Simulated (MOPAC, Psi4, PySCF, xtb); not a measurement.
Approach curve of the dimer F2 ··· F2 (SMILES FF and FF), singlet. Monomers: optimised at B3LYP-D3(BJ) (def2-TZVP), held rigid. Orientation: lowest of the rigid-body minima from ten starts at GFN2-xTB. R is the distance of the centres of mass, along which the second monomer moves.

PM3, restricted, heats of formation (MOPAC); RKS-B3LYP/LANL2DZ = restricted B3LYP/LANL2DZ, no counterpoise correction (PySCF 2.14.0); GFN1-xTB (xtb); CCSD(T)/aug-cc-pVDZ = DF-CCSD(T)/aug-cc-pVDZ, frozen core, counterpoise-corrected (Psi4 1.11).

Interaction energies in kcal/mol; the last columns give the difference from CCSD(T):

| R / Å | PM3 | RKS-B3LYP/LANL2DZ | GFN1-xTB | CCSD(T)/aug-cc-pVDZ | PM3 − CCSD(T)/aug-cc-pVDZ | RKS-B3LYP/LANL2DZ − CCSD(T)/aug-cc-pVDZ | GFN1-xTB − CCSD(T)/aug-cc-pVDZ |
|---|---|---|---|---|---|---|---|
| 3.05 | -1.66 | 1.08 | 0.52 | 1.50 | -3.16 | -0.43 | -0.99 |
| 3.29 | -2.80 | 0.04 | 0.03 | 0.14 | -2.95 | -0.10 | -0.11 |
| 3.47 | -2.21 | -0.15 | -0.06 | -0.16 | -2.05 | 0.01 | 0.10 |
| 3.66 | -0.99 | -0.16 | -0.08 | -0.24 | -0.74 | 0.08 | 0.16 |
| 3.90 | -0.11 | -0.10 | -0.08 | -0.23 | 0.12 | 0.13 | 0.14 |
| 4.05 | 0.03 | -0.06 | -0.08 | -0.20 | 0.23 | 0.14 | 0.12 |
| 4.39 | 0.02 | -0.01 | -0.06 | -0.14 | 0.15 | 0.13 | 0.07 |
| 4.62 | 0.00 | 0.00 | -0.05 | -0.10 | 0.10 | 0.11 | 0.05 |
| 5.16 | -0.01 | 0.00 | -0.03 | -0.05 | 0.05 | 0.05 | 0.02 |
| 5.88 | 0.00 | 0.00 | -0.01 | -0.02 | 0.02 | 0.02 | 0.01 |
| 6.85 | 0.00 | 0.00 | -0.01 | -0.01 | 0.01 | 0.01 | 0.00 |
| 8.14 | 0.00 | 0.00 | 0.00 | 0.00 | 0.00 | 0.00 | 0.00 |

PM3 is furthest from CCSD(T)/aug-cc-pVDZ at 3.05 (-3.16 kcal/mol, below); its mean absolute difference over the points is 0.80 kcal/mol.

RKS-B3LYP/LANL2DZ is furthest from CCSD(T)/aug-cc-pVDZ at 3.05 (-0.43 kcal/mol, below); its mean absolute difference over the points is 0.10 kcal/mol.

GFN1-xTB is furthest from CCSD(T)/aug-cc-pVDZ at 3.05 (-0.99 kcal/mol, below); its mean absolute difference over the points is 0.15 kcal/mol.
